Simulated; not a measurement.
Reaction (substitution at a C–C bond): `CCC(=O)CC(C)=O` + `[OH][Ti]([F])([F])[F]` → `CC[O][Ti]([F])([F])[F]` + `CC(=O)CC=O`

Program: an electronic-structure code. Geometries: PBE0-D4/def2-TZVP. ΔE: electronic, gas phase. CCSD(T)/CBS adds triple-zeta CCSD(T) − MP2 to the extrapolated MP2 energy (def2 sets, frozen cores). DFT in def2-TZVPP. B3LYP here is the variant with VWN-RPA as its local correlation; programs differ in this. For Ti outer-core shells are correlated without core-valence functions, which leaves a few kJ/mol of doubt a bond. Scalar relativity is left out up to krypton. Each species was taken in one conformer, which may not be the lowest.

```csv
level,ΔE (kJ/mol),difference from CCSD(T)/CBS
r2SCAN-D4,61.4,2.4
PBE0-D4,61.0,2.0
B3LYP-D4,52.9,-6.1
ωB97X-V,59.8,0.8
ωB97M-V,63.1,4.1
r2SCAN,60.1,1.1
PBE0,57.5,-1.5
HF/def2-TZVPP,45.7,-13.3
CCSD/def2-TZVPP,56.2,-2.8
CCSD(T)/def2-TZVPP,55.9,-3.1
HF/def2-QZVPP,45.5,-13.5
MP2/def2-QZVPP,62.4,3.4
SCS-MP2/def2-QZVPP,55.9,-3.1
HF/CBS(def2),45.5,-13.5
MP2/CBS(def2),63.8,4.8
CCSD/CBS(def2),59.3,0.3
CCSD(T)/CBS,59.0,0
```

Largest T1 diagnostic among the species: 0.023, so the coupled-cluster value is less sure than usual.

The D4 term adds +6.3 kJ/mol with B3LYP and +3.5 kJ/mol with PBE0; it sums over pairs of atoms, weighted by their polarisabilities, and B3LYP, whose exchange is more repulsive, gets the larger term. In def2-TZVPP, CCSD(T) changes the Hartree–Fock value by +10.2 kJ/mol (the triples alone add −0.3 kJ/mol) and MP2 changes it by +15.0 kJ/mol.

CCSD(T)/CBS has its own doubt, a few kJ/mol and more with outer-core shells, so smaller differences from it don't rank the levels.

Wall times of runs on species here (6 to 18 atoms): PBE0-D4/def2-TZVPP single point (4 runs), 1.9 to 7.5 s each on 2 to 4 threads, plus one NVIDIA H100 GPU for 2 of the runs; PBE0-D4/def2-TZVP vibrational analysis (3 runs), 54 s to 2.6 min each on 2 to 4 threads, plus one NVIDIA H100 GPU for one of the runs. They ran on various AMD EPYC, Arm Neoverse and Intel Xeon processors. The hosts and some GPUs were shared with other jobs. The program was a development build.
